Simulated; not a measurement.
Reactions of `O[SiH](F)CS`.

Isolated molecules relaxed with PBE0-D4/def2-TZVP; ΔE leaves out vibrations. CCSD(T)/CBS is the MP2 limit (def2-TZVPP, def2-QZVPP) plus CCSD(T) − MP2 in def2-TZVPP, frozen cores. This one scheme is used for every species, atoms too. Functionals use def2-TZVPP. No spin–orbit coupling; open shells (•) take unrestricted orbitals. Spin–orbit coupling would lower the free atoms: a little for C, F, O, S, Si. For Ge outer-core shells are correlated without core-valence functions, so the limit isn't a true one: a few kJ/mol of doubt a bond, and 10 to 20 or more in all where bonds break to atoms. Scalar relativity is left out up to krypton. Each species was taken in one conformer, which may not be the lowest.

```csv
reaction,CCSD/CBS(def2) (kJ/mol),PBE-D4 (kJ/mol)
`O[SiH](F)CS` + `C[NH][GeH3]` → `C[N]([GeH3])[SiH](O)F` + CH₃SH,-86,-74
`O[SiH](F)CS` + H₂ → `O[SiH2]CS` + H–F,132,128
`O[SiH](F)CS` → `O[Si]F` + CH₃SH,140,131
`O[SiH](F)CS` → `[CH2][SiH](O)F`• + `[SH]`•,304,326
`O[SiH](F)CS` → `OC(S)[SiH2]F`,209,188
`O[SiH](F)CS` + `[SH][GeH3]` → `SC[S][GeH3]` + `O[SiH2]F`,59,58
`O[SiH](F)CS` → `O[SiH]` + `FCS`,430,403
`O[SiH](F)CS` + CH₄ → `C[SiH](F)CS` + H₂O,109,102
`O[SiH](F)CS` → C• + F• + 5 H• + O• + S• + Si•,3672,3754
`O[SiH](F)CS` + H₂ → `F[SiH2]CS` + H₂O,91,91
```

(1) Give the CCSD(T)/CBS values in the same order. (Best estimate.)

Largest T1 diagnostic: 0.016, for `O[SiH]`.

## Answers

(1) The program gave: -85, 133, 142, 319, 206, 57, 430, 107, 3727, 93 kJ/mol.

Wall times of runs on species here (2 to 14 atoms): PBE0-D4/def2-TZVPP single point (20 runs), 0.05 to 12 s each on 2 to 4 threads, plus one NVIDIA H100 GPU for one of the runs; PBE0-D4/def2-TZVP vibrational analysis (15 runs), 0.15 s to 2.8 min each on 2 to 4 threads. They ran on various AMD EPYC, Arm Neoverse and Intel Xeon processors (where recorded). Some hosts and some GPUs were shared, and the program was a development build.
